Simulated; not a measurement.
## Which isomer of C3H9Al gives these data?

These gas-phase data were calculated for one isomer of C3H9Al at PBE0-D4/def2-SVP (harmonic, unscaled wavenumbers; equilibrium rotational constants with average atomic masses):

| Item | Value |
| --- | --- |
| rotational constants | 9.024, 3.218, 2.481 GHz |
| all wavenumbers above 1500 cm⁻¹ | 3152, 3129, 3126, 3119, 3064, 3039, 3037, 3022, 1898 |

Candidates:

(1) `[CH3][Al]([CH3])[CH3]`, a singlet
(2) `C[CH2][AlH][CH3]`, a singlet

Problem. Which structure fits?

Solution. Candidate (2). The band at 1898 cm⁻¹ lies where the Al–H stretch is expected; (1) has no mode between 1700 and 2050 cm⁻¹.

The same quantities for all candidates:

```
     rotational constants (GHz)                           wavenumbers above 1500 cm⁻¹  E above the lowest, PBE0-D4/def2-SVP (kcal/mol)
(1)         4.951, 4.951, 2.595  3150, 3150, 3150, 3122, 3122, 3122, 3036, 3034, 3034                                              0.0
(2)         9.024, 3.218, 2.481  3152, 3129, 3126, 3119, 3064, 3039, 3037, 3022, 1898                                             12.5
```

Harmonic stretches to hydrogen usually lie a few per cent above observed fundamentals. Each candidate is one conformer. Programs: an electronic-structure code.

Cost: 5 timed runs behind this (inputs of 13 atoms) took 8.4 s to 2 min of wall time each (median 1.8 min), on 2 threads of Arm Neoverse V2. Launch command: `dft run input.yaml --threads 2 --pin off --max-ram 5220MiB --events-out events.jsonl --progress --plain --runs-dir runs`. The hosts were shared with other jobs. The program was a development build.
